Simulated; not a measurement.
**(CH2=CHSiO1.5)8 cube (charge 0, multiplicity 1)**

Level of theory: PBE0-D3(BJ)/def2-SVP // PBE-D3(BJ)/def2-SVP.

```json
{
  "HOMO": "-7.81 eV",
  "dipole_moment": "0.83 D",
  "LUMO": "-0.52 eV",
  "HOMO–LUMO gap": "7.29 eV",
  "vertical ionisation energy (Delta-SCF)": "8.84 eV",
  "total_energy": "-3839.4418 Ha"
}
```

Bonded distances (Å): Si1–O9 1.662, Si1–O10 1.662, Si1–O11 1.663, Si1–C21 1.850, Si2–O9 1.663, Si2–O12 1.662, Si2–O13 1.663, Si2–C26 1.850, Si3–O12 1.660, Si3–O14 1.662, Si3–O15 1.663, Si3–C31 1.850, Si4–O10 1.663, Si4–O14 1.661, Si4–O16 1.661, Si4–C36 1.850, Si5–O11 1.661, Si5–O17 1.662, Si5–O18 1.664, Si5–C41 1.850, Si6–O13 1.662, Si6–O17 1.663, Si6–O19 1.662, Si6–C46 1.850, Si7–O15 1.663, Si7–O19 1.660, Si7–O20 1.661, Si7–C51 1.851, Si8–O16 1.662, Si8–O18 1.661, Si8–O20 1.664, Si8–C56 1.851, C21–C22 1.348, C21–H23 1.105, C22–H24 1.103, C22–H25 1.104, C26–C27 1.347, C26–H28 1.105, C27–H29 1.103, C27–H30 1.104, C31–C32 1.348, C31–H33 1.106, C32–H34 1.103, C32–H35 1.104, C36–C37 1.348, C36–H38 1.105, C37–H39 1.103, C37–H40 1.104, C41–C42 1.348, C41–H43 1.105, C42–H44 1.103, C42–H45 1.104, C46–C47 1.347, C46–H48 1.105, C47–H49 1.103, C47–H50 1.104, C51–C52 1.348, C51–H53 1.106, C52–H54 1.104, C52–H55 1.103, C56–C57 1.348, C56–H58 1.106, C57–H59 1.104, C57–H60 1.104. Angles (°): O9–Si1–O10 110.0, O9–Si1–O11 108.8, O9–Si1–C21 109.9, O10–Si1–O11 109.9, O10–Si1–C21 108.4, O11–Si1–C21 109.8, O9–Si2–O12 110.0, O9–Si2–O13 108.6, O9–Si2–C26 109.9, O12–Si2–O13 109.9, O12–Si2–C26 108.6, O13–Si2–C26 109.8, O12–Si3–O14 108.8, O12–Si3–O15 110.1, O12–Si3–C31 110.0, O14–Si3–O15 109.9, O14–Si3–C31 109.6, O15–Si3–C31 108.5, O10–Si4–O14 109.9, O10–Si4–O16 108.7, O10–Si4–C36 109.5, O14–Si4–O16 109.9, O14–Si4–C36 108.5, O16–Si4–C36 110.3, O11–Si5–O17 110.0, O11–Si5–O18 110.0, O11–Si5–C41 108.6, O17–Si5–O18 108.5, O17–Si5–C41 109.9, O18–Si5–C41 109.8, O13–Si6–O17 108.7, O13–Si6–O19 109.8, O13–Si6–C46 109.9, O17–Si6–O19 109.9, O17–Si6–C46 109.8, O19–Si6–C46 108.7, O15–Si7–O19 108.9, O15–Si7–O20 110.2, O15–Si7–C51 109.3, O19–Si7–O20 109.9, O19–Si7–C51 109.7, O20–Si7–C51 108.9, O16–Si8–O18 108.9, O16–Si8–O20 109.6, O16–Si8–C56 109.9, O18–Si8–O20 110.2, O18–Si8–C56 109.7, O20–Si8–C56 108.5, Si1–O9–Si2 147.9, Si1–O10–Si4 146.8, Si1–O11–Si5 149.3, Si2–O12–Si3 150.0, Si2–O13–Si6 147.1, Si3–O14–Si4 148.5, Si3–O15–Si7 145.9, Si4–O16–Si8 150.0, Si5–O17–Si6 147.5, Si5–O18–Si8 147.7, Si6–O19–Si7 150.7, Si7–O20–Si8 147.2, Si1–C21–C22 122.4, Si1–C21–H23 118.7, C22–C21–H23 119.0, C21–C22–H24 121.1, C21–C22–H25 122.2, H24–C22–H25 116.7, Si2–C26–C27 122.5, Si2–C26–H28 118.5, C27–C26–H28 119.0, C26–C27–H29 121.2, C26–C27–H30 122.2, H29–C27–H30 116.7, Si3–C31–C32 122.5, Si3–C31–H33 118.5, C32–C31–H33 118.9, C31–C32–H34 121.1, C31–C32–H35 122.2, H34–C32–H35 116.7, Si4–C36–C37 122.4, Si4–C36–H38 118.6, C37–C36–H38 119.0, C36–C37–H39 121.1, C36–C37–H40 122.2, H39–C37–H40 116.7, Si5–C41–C42 122.4, Si5–C41–H43 118.5, C42–C41–H43 119.0, C41–C42–H44 121.1, C41–C42–H45 122.2, H44–C42–H45 116.7, Si6–C46–C47 122.5, Si6–C46–H48 118.5, C47–C46–H48 119.0, C46–C47–H49 121.2, C46–C47–H50 122.2, H49–C47–H50 116.7, Si7–C51–C52 123.0, Si7–C51–H53 118.2, C52–C51–H53 118.8, C51–C52–H54 121.3, C51–C52–H55 122.3, H54–C52–H55 116.4, Si8–C56–C57 123.0, Si8–C56–H58 118.2, C57–C56–H58 118.8, C56–C57–H59 121.3, C56–C57–H60 122.2, H59–C57–H60 116.5.
